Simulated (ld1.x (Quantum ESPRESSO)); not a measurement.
Co RRKJ: all-electron and pseudo phase curves

ld1.x (Quantum ESPRESSO) 7.5 input, shortened:

```
&input
   title='Co', zed=27., rel=1, dft='PBESOL', iswitch=3,
   config='[Ar] 3d7 4s1 4p0'
 /
 &inputp
   pseudotype=2, tm=.false., lloc=0,
   nlcc=.true., rcore=0.65
 /
3
3P  2  1   6.00   0.00  1.10  1.10  0.0
3D  3  2   7.00   0.00  1.30  1.30  0.0
4S  1  0   1.00   0.00  2.20  2.20  0.0
 &test
   configts(1)='3p6 3d7 4s1 4p0'
 /
```

The phase is arctan(r·u′/u) with u = r·R(r), unwrapped; energies in Ry, scanned from -7 to 5 Ry. A pole is an energy at which the radial function vanishes at the test radius. The pseudo phase is shifted by a multiple of π to meet the all-electron one at the reference energy, and phase errors are pseudo minus all-electron; the curves can meet again beyond the range given. Levels narrower than the energy grid can be missing from the lists of poles.

Q: For each channel, where are the poles, and over which energies does the pseudopotential scatter like the atom?

A:

```csv
channel,radius (bohr),reference energy (Ry),"poles, all-electron","poles, pseudo",unbroken range about the reference energy with phases within 0.05 rad,phase error 1 Ry above the reference energy (rad)
s,2.39,-0.94,1.37,1.23,below 2.6,-0.006
p,2.39,-5.46,"-5.44, 2.49","-5.44, 4.37",below -1.7,+0.003
d,2.39,-1.25,"-1.10, 4.39",-1.09,below -0.1,+0.036
```

Phases in the p channel:

```csv
E (Ry),all-electron,pseudo
-7.00,1.395,1.396
-6.48,1.384,1.385
-5.96,1.367,1.369
-5.44,-1.597,-1.596
-4.92,-1.770,-1.767
-4.40,-1.791,-1.788
-3.88,-1.813,-1.808
-3.36,-1.839,-1.831
-2.84,-1.874,-1.861
-2.32,-1.923,-1.901
-1.80,-2.001,-1.958
-1.28,-2.140,-2.047
-0.76,-2.453,-2.203
-0.24,-3.243,-2.526
0.28,-4.070,-3.205
0.80,-4.405,-3.924
1.32,-4.556,-4.280
1.84,-4.641,-4.450
2.36,-4.700,-4.546
2.88,-4.746,-4.608
3.40,-4.787,-4.653
3.92,-4.829,-4.687
4.44,-4.876,-4.716
4.96,-4.937,-4.742
```

Timing: the run behind this took 1.5 s of wall time on one thread (processor not recorded).
